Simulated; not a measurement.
The numbers below are computed, except where a source is named.
Q: The mean radii <r> (bohr) of the occupied orbitals of an atom or ion are listed with their occupations. Level of theory: scalar-relativistic Kohn-Sham, SCAN, spin-polarised, spherical densities, finite nucleus; meta-GGA in the generalised Kohn-Sham scheme; Fermi nuclear charge, rms radius of each element as measured or else 0.836 A^(1/3) + 0.57 fm (a radial shooting solver on a logarithmic mesh with Libxc functionals).

| orbital | occ. | <r> |
|---|---|---|
| 1s up | 1 | 0.009131 |
| 1s down | 1 | 0.009131 |
| 2s up | 1 | 0.03840 |
| 2s down | 1 | 0.03840 |
| 2p up | 3 | 0.03965 |
| 2p down | 3 | 0.03965 |
| 3s up | 1 | 0.1008 |
| 3s down | 1 | 0.1008 |
| 3p up | 3 | 0.1118 |
| 3p down | 3 | 0.1118 |
| 3d up | 5 | 0.1037 |
| 3d down | 5 | 0.1037 |
| 4s up | 1 | 0.2150 |
| 4s down | 1 | 0.2150 |
| 4p up | 3 | 0.2444 |
| 4p down | 3 | 0.2444 |
| 4d up | 5 | 0.2529 |
| 4d down | 5 | 0.2529 |
| 4f up | 7 | 0.2393 |
| 4f down | 7 | 0.2393 |
| 5s down | 1 | 0.4225 |
| 5s up | 1 | 0.4224 |
| 5p down | 3 | 0.4923 |
| 5p up | 3 | 0.4922 |
| 5d down | 5 | 0.5519 |
| 5d up | 5 | 0.5519 |
| 6s down | 1 | 0.8453 |
| 6s up | 1 | 0.8442 |
| 5f up | 7 | 0.6394 |
| 5f down | 7 | 0.6395 |
| 6p down | 3 | 1.054 |
| 6p up | 3 | 1.053 |
| 6d down | 5 | 1.401 |
| 6d up | 5 | 1.410 |
| 7s up | 1 | 2.005 |
| 7s down | 1 | 1.972 |
| 7p up | 3 | 2.983 |
| 7p down | 1 | 3.007 |

Name the element and its charge. Open shells, if any, are filled with parallel spins first.

A: Z = 116, livermorium, charge 0: Lv in [Rn] 5f14 6d10 7s2 7p4. The 1s radius gives Z: for a bare nucleus <r> = (2 gamma + 1)/(2Z) with gamma = sqrt(1 - (Z/c)^2), 0.0089 bohr for Z = 116, and screening makes it slightly larger (0.009131 here). The occupations add up to 116, and the charge is Z minus that.

Run time: the run behind this took 0.58 s (wall time) on one thread (processor not recorded).
